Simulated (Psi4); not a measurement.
Here is a job for Psi4.
```
memory 2 GB

molecule mol {
0 1
C    -0.001647    0.863879    0.014277
C     0.749028   -0.430640    0.000480
C    -0.747382   -0.433240   -0.014757
H    -0.011940    1.440071    0.926921
H     0.006394    1.469948   -0.878830
H     1.270736   -0.710376   -0.902067
H     1.252402   -0.740253    0.903684
H    -1.267963   -0.744633    0.878021
H    -1.249629   -0.714756   -0.927730
}

set {
  basis sto-3g
  reference rks
}

energy('svwn')
print_variables()
```

Q: What nuclear repulsion energy does SVWN/STO-3G run with Psi4 give?

A: 76.1501 Eh

Q: Estimate the dipole moment that SVWN/STO-3G returns for this input.

A: 0.00 D

Q: Predict the total energy from SVWN/STO-3G.

A: -115.807528 Ha

Q: Estimate the number of basis functions that SVWN/STO-3G returns for this input.

A: 21
